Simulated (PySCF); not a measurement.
The dipole of `CC[Si@H]([SiH3])OC` from its density and from atomic charges.

Coordinates (PBE0-D3(BJ)/def2-SVP, Å) and charges (e) from the PBE0/pcSseg-1 density (PySCF):

```csv
atom,x,y,z,Mulliken,IAO,Hirshfeld,ESP-fitted
C1,-1.153,-2.485,-0.760,-0.2988,-0.4001,-0.1121,-0.2943
C2,-1.593,-1.023,-0.743,-0.5865,-0.5512,-0.1595,+0.0070
Si3,-0.429,0.134,0.180,+0.7089,+0.8623,+0.3345,+0.4401
Si4,-1.127,2.363,-0.002,+0.1669,+0.2464,+0.2030,+0.0109
O5,1.125,0.113,-0.440,-0.6538,-0.6313,-0.2348,-0.3844
C6,2.125,-0.808,-0.114,-0.0217,-0.1867,-0.0341,-0.0559
H7,-1.027,-2.883,0.259,+0.1191,+0.1343,+0.0380,+0.0714
H8,-1.886,-3.127,-1.275,+0.1247,+0.1406,+0.0404,+0.0734
H9,-0.191,-2.608,-1.282,+0.1253,+0.1339,+0.0387,+0.0954
H10,-2.585,-0.920,-0.265,+0.1456,+0.1458,+0.0399,+0.0144
H11,-1.714,-0.641,-1.771,+0.1503,+0.1448,+0.0399,+0.0229
H12,-0.362,-0.306,1.618,-0.1006,-0.1492,-0.0904,-0.1185
H13,-1.074,2.804,-1.431,-0.0609,-0.0915,-0.0725,-0.0331
H14,-0.254,3.267,0.808,-0.0609,-0.0901,-0.0720,-0.0184
H15,-2.538,2.515,0.479,-0.0747,-0.1005,-0.0784,-0.0483
H16,2.079,-1.120,0.947,+0.0959,+0.1203,+0.0367,+0.0677
H17,3.111,-0.349,-0.289,+0.1197,+0.1474,+0.0456,+0.0881
H18,2.063,-1.719,-0.736,+0.1015,+0.1248,+0.0372,+0.0616
```

Question: Compute μ = Σ q r for each scheme (1 e·Å = 4.803 D) and compare with the dipole of the full density.

Answer: The full density gives (0.06, -1.65, 0.18) D, 1.66 D in size; dipole vectors point from the negative to the positive end.

| scheme | μx | μy | μz | size (D) | share of the full size (%) | angle to the full dipole (°) |
| --- | --- | --- | --- | --- | --- | --- |
| Mulliken | 0.37 | -1.75 | 1.48 | 2.32 | 140 | 34 |
| IAO | -0.35 | -1.09 | 1.46 | 1.85 | 111 | 49 |
| Hirshfeld | 0.01 | -0.77 | 0.26 | 0.81 | 49 | 12 |
| ESP-fitted | 0.08 | -1.69 | 0.20 | 1.71 | 103 | 1 |

Question: Which set comes closest?

Answer: Length of the difference vector: ESP-fitted 0.05 D, Hirshfeld 0.88 D, Mulliken 1.34 D, IAO 1.46 D. Closest: ESP-fitted. 

Question: What is left for the Hirshfeld atoms' own dipoles?

Answer: The shares of the density sum to the whole, so what Σ q r misses lies in dipoles about the nuclei. The atomic dipoles sum to (0.06, -1.65, 0.18) − (0.01, -0.77, 0.26) = (0.05, -0.88, -0.08) D, 0.88 D in size.

Question: With the origin at the mean of the coordinates, (-0.302, -0.377, -0.268) Å, which are the largest single terms, by size, of the ESP-fitted dipole along the direction of the full one?

Answer: C1 -2.84, Si3 -0.98, H9 +0.97, H8 +0.90, H7 +0.86 D; all 18 atoms together +1.71 D. The single terms depend on the origin, their sum doesn't.

Question: Give the size of the full dipole in other units.

Answer: 1.66 D = 0.654 au = 0.346 e·Å = 5.55 × 10⁻³⁰ C·m.

The structure is a single PBE0-D3(BJ)/def2-SVP conformer in the gas phase; no vibrational or solvent corrections.

The run behind these numbers computed NMR shieldings as well. Hardware: one thread, Arm Neoverse N1 (shared host). Cost: 36 s of wall time.

Shape of the structure used: `[CH3:1][CH2:2][Si@H:3]([SiH3:4])[O:5][CH3:6]`: C1–C2–Si3–Si4 176°, C2–Si3–O5–C6 -84°.
